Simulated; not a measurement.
The caesium ion Cs2+, configuration [Kr] 4d10 5s2 5p5 (the NIST ground configuration). Method: scalar-relativistic Kohn-Sham, r2SCAN, spin-polarised, spherical densities, finite nucleus; open shells are filled with parallel spins first (spin-orbit coupling, left out, can overturn this in heavy ions); meta-GGA in the generalised Kohn-Sham scheme; Fermi nuclear charge, rms radius 4.8041 fm; computed with a radial shooting solver on a logarithmic mesh with Libxc functionals.

Radial electron density D(r) = 4 pi r^2 rho(r):

r (bohr)  D(r) (e/bohr)  spin D(r)
0.003872          19.58  0.0000327
0.004471          23.86  0.0000537
0.005164          28.78  0.0000881
0.005964          34.31   0.000144
0.006887          40.36   0.000234
0.007954          46.74   0.000379
0.009186          53.19   0.000609
0.01061           59.34   0.000968
0.01225           64.72    0.00152
0.01426           69.04    0.00242
0.01647           71.40    0.00370
0.01902           71.82    0.00554
0.02197           70.40    0.00812
0.02537           67.69     0.0116
0.0293            64.71     0.0159
0.03384           62.85     0.0211
0.03908           63.49     0.0266
0.04514           67.47     0.0316
0.05213           74.59     0.0348
0.0602            83.22     0.0345
0.06952           90.56     0.0295
0.08029           93.65     0.0199
0.09347           90.46    0.00736
0.108             82.34   -0.00137
0.1247            73.09  -0.000507
0.144             67.51     0.0141
0.1663            68.46     0.0401
0.192             74.37     0.0652
0.2218            79.37     0.0726
0.2561            77.05     0.0535
0.2958            65.30     0.0186
0.3416            48.26   -0.00182
0.3945            33.61     0.0221
0.4556            26.95     0.0889
0.5262            27.90      0.157
0.6126            31.15      0.161
0.7075            30.70     0.0875
0.817             25.60   0.000868
0.9436            18.39   -0.00627
1.09              12.20      0.122
1.258             8.495      0.354
1.453             6.791      0.583
1.679             5.812      0.699
1.939             4.693      0.662
2.239             3.309      0.505
2.586             1.967      0.312
2.986            0.9633      0.155
3.476            0.3588     0.0568
4.015            0.1102     0.0166
4.636           0.02602    0.00361
5.354          0.004592   0.000560
6.184         0.0005830  0.0000587

D(r) has 4 maxima, at r = 0.0183, 0.0809, 0.231, 0.653 bohr, and minima at 0.0352, 0.151, 0.478 bohr, inside which lie 1.97, 11.14, 28.99 electrons.

Timing: the calculation behind this took 0.25 s on one thread of Arm Neoverse N1. The host was shared with other jobs.
